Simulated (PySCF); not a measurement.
Zn2SiH4O3

The system: Zn2SiH4O3, a small molecule; neutral, singlet. The structure, one conformer, was relaxed in the gas phase by PBE0-D3(BJ)/def2-SVP. No frequency run checks that it is a minimum.

SMILES: [OH][Zn][O][Zn][O][SiH3]

```xyz
10

O    -2.889    1.818    3.148
Zn   -1.298    1.549    2.425
O     0.350    1.406    1.837
Zn    0.974    0.484    0.492
O     1.721   -0.427   -0.821
Si    1.299   -1.314   -2.133
H    -3.596    1.287    2.768
H     0.373   -0.562   -3.048
H     0.591   -2.582   -1.750
H     2.517   -1.685   -2.916
```
(Å; atoms numbered from 1)

Shieldings: GIAO PBE0/pcSseg-1. Shifts are against computed references at the same level: H TMS (σ 31.27 ppm), Si TMS (σ 352.0 ppm). Core levels by delta-SCF with SCAN, pcX-2 on the ionised atom and pcseg-1 elsewhere, spin-free X2C (2p3/2 is the spin-free 2p value less a third of a first-order spin-orbit splitting); from the vacuum level, for chosen atoms.

Q: Give the NMR and core-level values of the distinct atoms.

A: 
| atoms | bonded to | σ (ppm) | δ (ppm) | core level (eV) |
| --- | --- | --- | --- | --- |
| O1 | 1 Zn + 1 H | 371.1 | - | 1s 537.67 |
| Zn2 | 2 O | 1581.1 | - | - |
| O3 | 2 Zn | 405.1 | - | 1s 536.68 |
| Zn4 | 2 O | 1619.2 | - | - |
| O5 | 1 Si + 1 Zn | 354.6 | - | 1s 537.10 |
| Si6 | 1 O + 3 H | 389.0 | -37.0 | 2p3/2 107.04 |
| H7 | 1 O | 31.49 | -0.22 | - |
| H8 H9 H10 | 1 Si | 26.09 | 5.18 | - |

Values are those of this one static structure, with the three H of a rotating XH3 group averaged; atoms that internal rotation interchanges would show their mean in an NMR spectrum.

Q: Which of O1, O3, O5 holds its core electrons tightest, and by how much against the loosest?

A: O1 (bonded to 1 Zn + 1 H), by 0.99 eV over O3 (bonded to 2 Zn).

Q: By CAM-B3LYP/def2-SVPD (TDDFT singlets, Tamm-Dancoff triplets, ionisation by delta-SCF), where does absorption start, and what does vertical ionisation take?

A: The lowest singlet lies at 5.04 eV (f 0.004), the strongest of the first 6 at 6.06 eV (f 0.061), the lowest triplet at 4.67 eV; vertical ionisation takes 10.26 eV.

The 3 runs behind this took 5.4 min in all, one thread each of Arm Neoverse V2 on a shared host, launched as `OMP_NUM_THREADS=1 python cluster_run.py task.json out`.
